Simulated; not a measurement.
The ruthenium ion Ru3+, configuration [Kr] 4d4.75 5s0.25 (fractional occupations, a model configuration).

Calculated with a radial shooting solver on a logarithmic mesh with Libxc functionals: scalar-relativistic Kohn-Sham, AM05, spin-polarised, spherical densities, point nucleus; open shells are filled with parallel spins first (spin-orbit coupling, left out, can overturn this in heavy ions).

Energy parts (eV):
| part | energy |
|---|---|
| total | -123118.378 |
| kinetic | 127293.272 |
| electron-nucleus | -295651.202 |
| Hartree | 48725.957 |
| exchange-correlation | -3486.405 |

Orbitals (lengths in bohr, moments of r in powers of bohr; r(max) is where P^2 peaks):
1s up: occ. 1; eigenvalue (eV) -21946.94; <r^2> 0.001512; r(max) 0.02174
1s down: occ. 1; eigenvalue (eV) -21946.93; <r^2> 0.001512; r(max) 0.02174
2s up: occ. 1; eigenvalue (eV) -3188.106; <r^2> 0.02506; r(max) 0.1230
2s down: occ. 1; eigenvalue (eV) -3187.326; <r^2> 0.02505; r(max) 0.1230
2p up: occ. 3; eigenvalue (eV) -2860.281; <r^2> 0.01971; r(max) 0.09828
2p down: occ. 3; eigenvalue (eV) -2859.679; <r^2> 0.01971; r(max) 0.09827
3s up: occ. 1; eigenvalue (eV) -591.1705; <r^2> 0.1862; r(max) 0.3620
3s down: occ. 1; eigenvalue (eV) -590.6723; <r^2> 0.1860; r(max) 0.3620
3p up: occ. 3; eigenvalue (eV) -483.5355; <r^2> 0.1893; r(max) 0.3551
3p down: occ. 3; eigenvalue (eV) -482.9790; <r^2> 0.1890; r(max) 0.3552
3d up: occ. 5; eigenvalue (eV) -310.1732; <r^2> 0.1769; r(max) 0.3006
3d down: occ. 5; eigenvalue (eV) -309.3856; <r^2> 0.1765; r(max) 0.3008
4s up: occ. 1; eigenvalue (eV) -113.4771; <r^2> 1.156; r(max) 0.9125
4s down: occ. 1; eigenvalue (eV) -109.9079; <r^2> 1.145; r(max) 0.9093
4p up: occ. 3; eigenvalue (eV) -83.2061; <r^2> 1.401; r(max) 0.9783
4p down: occ. 3; eigenvalue (eV) -79.4352; <r^2> 1.389; r(max) 0.9738
4d up: occ. 4.75; eigenvalue (eV) -39.7667; <r^2> 2.367; r(max) 1.168
4d down: occ. 0; eigenvalue (eV) -35.8297; <r^2> 2.437; r(max) 1.159
5s up: occ. 0.25; eigenvalue (eV) -29.9879; <r^2> 6.811; r(max) 2.252
5s down: occ. 0; eigenvalue (eV) -27.6199; <r^2> 7.462; r(max) 2.329
5p up: occ. 0; eigenvalue (eV) -22.8621; <r^2> 9.172; r(max) 2.591
5d up: occ. 0; eigenvalue (eV) -13.5951; <r^2> 18.04; r(max) 3.645

The highest occupied level is 5s up at -29.988 eV. The configuration is held as typed, so some empty levels lie below it. The density falls to 0.001 e/bohr^3 at r = 3.33 bohr. Spin moment in Bohr magnetons: 5. Summed over all electrons, <r^2> = 27.06 bohr^2, which gives a Langevin (diamagnetic) susceptibility term of -21.4 x 10^-6 cm^3/mol.

The run behind this took 0.31 s of wall time on one thread (processor not recorded).
